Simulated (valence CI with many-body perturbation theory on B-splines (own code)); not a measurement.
Energy levels of No LXIV

Level of theory: relativistic CI+MBPT: three valence electrons over a frozen Dirac-Fock core [Kr], a basis of 9 s, 9 p, 10 d, 8 f, 5 g, 3 h, 1 i functions for each j, with the one-electron correlation potential Σ1 (screened to all orders), the two-electron term Σ2, the three-electron term Σ3, Breit, model QED; selected single and double excitations, second order for the rest (own B-spline code, finite nucleus).

The last digits are not significant, and no measured levels were compared; by estimate large intervals hold to a few tenths of a per cent, small ones and those within an open d or f shell to about a per cent. The list stops below the first excitations out of the core. Only levels of the ground parity were solved; by the run's estimate the other parity begins above the list, which can be wrong where configurations are misplaced.

Levels 1 to 15 of 15, with energies above the lowest level, (4d3/2^3) J=3/2. "Leading %" is the weight of the configuration and term that name the level; weights of strongly mixed levels are sums over their largest components and can fall short. In the jj column 3d3/2^4 stands for four electrons in 3d with j = 3/2. Lifetimes count E1, E2, E3, M1 and M2 decay at the calculated energies, and are blank where another channel may lead or the interval is too uncertain; long ones can be off by a factor of two.

| No. | Configuration | Term | J | E (cm⁻¹) | Leading % | g | Leading jj | Lifetime |
| --- | --- | --- | --- | --- | --- | --- | --- | --- |
| 1 | 4d³ | ²D | 3/2 | 0 | 43 | 0.759 | 4d3/2^3 (100 %) |  |
| 2 | 4d³ | ⁴F | 5/2 | 763120 | 78 | 1.060 | 4d3/2^2 4d5/2 (100 %) | 106 ns |
| 3 | 4d³ | ⁴P | 3/2 | 789510 | 38 | 1.149 | 4d3/2^2 4d5/2 (100 %) | 137 ns |
| 4 | 4d³ | ²H | 9/2 | 814220 | 50 | 1.020 | 4d3/2^2 4d5/2 (100 %) |  |
| 5 | 4d³ | ²G | 7/2 | 817350 | 51 | 1.027 | 4d3/2^2 4d5/2 (99 %) | 71.3 μs |
| 6 | 4d³ | ⁴P | 1/2 | 817770 | 55 | 1.766 | 4d3/2^2 4d5/2 (100 %) | 370 ns |
| 7 | 4d³ | ²D | 5/2 | 938420 | 53 | 1.195 | 4d3/2^2 4d5/2 (99 %) | 1.71 μs |
| 8 | 4d³ | ⁴F | 7/2 | 1568800 | 73 | 1.140 | 4d3/2 4d5/2^2 (100 %) | 63.9 ns |
| 9 | 4d³ | ⁴F | 9/2 | 1596300 | 47 | 1.126 | 4d3/2 4d5/2^2 (100 %) | 108 ns |
| 10 | 4d³ | ⁴P | 3/2 | 1616900 | 40 | 1.090 | 4d3/2 4d5/2^2 (100 %) | 59.5 ns |
| 11 | 4d³ | ²P | 1/2 | 1632500 | 55 | 1.552 | 4d3/2 4d5/2^2 (100 %) | 87.1 ns |
| 12 | 4d³ | ⁴P | 5/2 | 1632800 | 49 | 1.338 | 4d3/2 4d5/2^2 (99 %) | 100 ns |
| 13 | 4d³ | ²H | 11/2 | 1642600 | 100 | 1.081 | 4d3/2 4d5/2^2 (100 %) | 288 ns |
| 14 | 4d³ | ²F | 7/2 | 1683500 | 73 | 1.072 | 4d3/2 4d5/2^2 (100 %) | 227 ns |
| 15 | 4d³ | ²F | 5/2 | 1686500 | 46 | 1.066 | 4d3/2 4d5/2^2 (100 %) | 173 ns |

The ionisation energy to 4d² ³F2 of the next ion comes out as 4321.7 eV (NIST: 4320 ± 19 eV (theoretical)). All 15 levels together are meant to be complete up to 1742100 cm⁻¹.

Cost: the run behind this took 59 s on one thread of Arm Neoverse V1. The host was shared with other jobs.
